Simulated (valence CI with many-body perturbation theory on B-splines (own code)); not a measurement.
Values are calculated unless marked as measured or tabulated.
**Level structure of Lr82+**

Method: configuration interaction combined with many-body perturbation theory (CI+MBPT): three valence electrons over a frozen Dirac-Fock core [Ar], radial functions for each j: 7 s, 7 p, 8 d, 6 f, 4 g, 1 h, with the one-electron correlation potential Σ1 (screened to all orders), the two-electron term Σ2, the three-electron term Σ3, Breit, model QED; selected single and double excitations, second order for the rest, scaled by the run's own slope (own B-spline code, finite nucleus).

No measured spectrum was set against this ion. As an estimate, large intervals hold to a few tenths of a per cent, small ones and those within an open d or f shell to about a per cent. The list stops below the first excitations out of the core. Only levels of the ground parity were solved; by the run's estimate the other parity begins above the list, which can be wrong where configurations are misplaced.

Levels 1 to 6 of 6, with energies above the lowest level, (3d3/2^3) J=3/2. "Leading %" is the weight of the configuration and term that name the level; weights of strongly mixed levels are sums over their largest components and can fall short, so below about 35 % the name and the second component can differ from the true leading terms, or belong to a minority configuration. In the jj column 3d3/2^4 stands for four electrons in 3d with j = 3/2.

```json
{"No.": "1", "Configuration": "3d3", "Term": "2D", "J": "3/2", "E (cm⁻¹)": "0", "Leading %": "44", "g": "0.752", "Second component": "37 % 3d3 4F", "Leading jj": "3d3/2^3 (100 %)"}
{"No.": "2", "Configuration": "3d3", "Term": "4F", "J": "5/2", "E (cm⁻¹)": "2694400", "Leading %": "77", "g": "1.047", "Second component": "20 % 3d3 2D", "Leading jj": "3d3/2^2 3d5/2 (100 %)"}
{"No.": "3", "Configuration": "3d3", "Term": "4P", "J": "3/2", "E (cm⁻¹)": "2767300", "Leading %": "38", "g": "1.129", "Second component": "35 % 3d3 4F", "Leading jj": "3d3/2^2 3d5/2 (100 %)"}
{"No.": "4", "Configuration": "3d3", "Term": "2H", "J": "9/2", "E (cm⁻¹)": "2789500", "Leading %": "51", "g": "1.002", "Second component": "40 % 3d3 2G", "Leading jj": "3d3/2^2 3d5/2 (100 %)"}
{"No.": "5", "Configuration": "3d3", "Term": "2G", "J": "7/2", "E (cm⁻¹)": "2810900", "Leading %": "51", "g": "1.010", "Second component": "26 % 3d3 2F", "Leading jj": "3d3/2^2 3d5/2 (100 %)"}
{"No.": "6", "Configuration": "3d3", "Term": "4P", "J": "1/2", "E (cm⁻¹)": "2832500", "Leading %": "55", "g": "1.739", "Second component": "45 % 3d3 2P", "Leading jj": "3d3/2^2 3d5/2 (100 %)"}
```

The ionisation energy to 3d2 3F_2 of the next ion comes out as 11685 eV (NIST: 11680 ± 170 eV (theoretical)). All 6 levels together are meant to be complete up to 2936900 cm⁻¹.

The run behind this took 17 s on one thread of Arm Neoverse V1. The host was shared with other jobs, which can slow a run.
